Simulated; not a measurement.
The numbers below are computed, except where a source is named.
Species: Se+. Configuration: [Ar] 3d9.75 4s2 4p3 5s0.25 (fractional occupations, a model configuration). Level of theory: scalar-relativistic Kohn-Sham, AM05, spin-polarised, spherical densities, finite nucleus; open shells are filled with parallel spins first; Fermi nuclear charge, rms radius 4.14 fm (a radial shooting solver on a logarithmic mesh with Libxc functionals).

Local quantities along the radius. ELF = 1/(1 + alpha^2) is the electron localisation function; alpha = (tau - tau_W)/tau_unif compares the Pauli kinetic energy density with that of the uniform gas (summed over spins); 4 pi r^2 rho is in e/bohr; -r V(r) is the screened charge that the Kohn-Sham potential of spin up presents (atomic units). tau is taken from the large components.

| r (bohr) | ELF | alpha | 4 pi r^2 rho | -r V(r) |
|---|---|---|---|---|
| 0.001979 | 1.000 | 0.01911 | 1.398 | 33.72 |
| 0.002285 | 1.000 | 0.01931 | 1.809 | 33.68 |
| 0.002639 | 1.000 | 0.01965 | 2.335 | 33.63 |
| 0.003073 | 1.000 | 0.02017 | 3.043 | 33.57 |
| 0.003549 | 1.000 | 0.02086 | 3.895 | 33.50 |
| 0.004098 | 1.000 | 0.02176 | 4.959 | 33.42 |
| 0.004771 | 0.999 | 0.02299 | 6.360 | 33.32 |
| 0.00551 | 0.999 | 0.02450 | 7.995 | 33.22 |
| 0.006363 | 0.999 | 0.02644 | 9.973 | 33.09 |
| 0.007408 | 0.999 | 0.02907 | 12.47 | 32.95 |
| 0.008555 | 0.999 | 0.03233 | 15.25 | 32.78 |
| 0.00996 | 0.999 | 0.03687 | 18.62 | 32.58 |
| 0.0115 | 0.998 | 0.04265 | 22.17 | 32.37 |
| 0.01328 | 0.997 | 0.05049 | 25.99 | 32.12 |
| 0.01546 | 0.996 | 0.06208 | 30.13 | 31.82 |
| 0.01786 | 0.994 | 0.07785 | 33.93 | 31.51 |
| 0.02063 | 0.990 | 0.1009 | 37.31 | 31.14 |
| 0.02401 | 0.981 | 0.1382 | 40.09 | 30.71 |
| 0.02773 | 0.964 | 0.1936 | 41.66 | 30.26 |
| 0.03203 | 0.927 | 0.2816 | 41.99 | 29.75 |
| 0.03728 | 0.842 | 0.4325 | 40.98 | 29.15 |
| 0.04306 | 0.698 | 0.6575 | 39.05 | 28.51 |
| 0.04973 | 0.513 | 0.9742 | 36.74 | 27.81 |
| 0.05789 | 0.357 | 1.342 | 34.82 | 27.00 |
| 0.06686 | 0.296 | 1.543 | 34.38 | 26.17 |
| 0.07721 | 0.322 | 1.450 | 35.89 | 25.27 |
| 0.08989 | 0.439 | 1.130 | 39.54 | 24.25 |
| 0.1038 | 0.594 | 0.8270 | 44.05 | 23.21 |
| 0.1199 | 0.719 | 0.6244 | 48.00 | 22.09 |
| 0.1396 | 0.785 | 0.5232 | 49.64 | 20.85 |
| 0.1612 | 0.784 | 0.5253 | 47.60 | 19.61 |
| 0.1876 | 0.697 | 0.6598 | 41.89 | 18.25 |
| 0.2167 | 0.506 | 0.9877 | 34.91 | 16.91 |
| 0.2503 | 0.307 | 1.504 | 29.01 | 15.53 |
| 0.2914 | 0.243 | 1.765 | 26.27 | 14.07 |
| 0.3365 | 0.341 | 1.390 | 27.37 | 12.69 |
| 0.3886 | 0.543 | 0.9170 | 30.39 | 11.30 |
| 0.4524 | 0.709 | 0.6412 | 32.67 | 9.866 |
| 0.5225 | 0.771 | 0.5451 | 31.79 | 8.588 |
| 0.6034 | 0.767 | 0.5509 | 27.55 | 7.428 |
| 0.7024 | 0.694 | 0.6635 | 20.84 | 6.353 |
| 0.8112 | 0.540 | 0.9225 | 14.39 | 5.472 |
| 0.9369 | 0.338 | 1.399 | 9.375 | 4.714 |
| 1.091 | 0.216 | 1.905 | 6.165 | 4.053 |
| 1.26 | 0.253 | 1.720 | 4.709 | 3.583 |
| 1.455 | 0.459 | 1.086 | 4.040 | 3.199 |
| 1.693 | 0.712 | 0.6366 | 3.499 | 2.848 |
| 1.956 | 0.811 | 0.4829 | 2.839 | 2.561 |
| 2.259 | 0.805 | 0.4918 | 2.055 | 2.301 |
| 2.629 | 0.696 | 0.6607 | 1.268 | 2.050 |
| 3.037 | 0.458 | 1.087 | 0.7059 | 1.837 |
| 3.535 | 0.183 | 2.115 | 0.3466 | 1.657 |
| 4.083 | 0.074 | 3.547 | 0.1764 | 1.538 |
| 4.715 | 0.061 | 3.933 | 0.09794 | 1.463 |
| 5.489 | 0.123 | 2.671 | 0.05669 | 1.408 |
| 6.339 | 0.328 | 1.431 | 0.03213 | 1.354 |
| 7.321 | 0.660 | 0.7179 | 0.01562 | 1.301 |
| 8.523 | 0.889 | 0.3525 | 0.005772 | 1.250 |
| 9.843 | 0.966 | 0.1867 | 0.001723 | 1.205 |
| 11.37 | 0.990 | 0.1024 | 0.0003825 | 1.165 |

On this mesh the ELF has minima near r = 0.067, 0.29, 1.1, 4.7 bohr, which separate the shells, and maxima near 0.14 (0.79), 0.52 (0.77), 2.0 (0.81).

Cost: the run behind this took 0.17 s of wall time on one thread (processor not recorded).
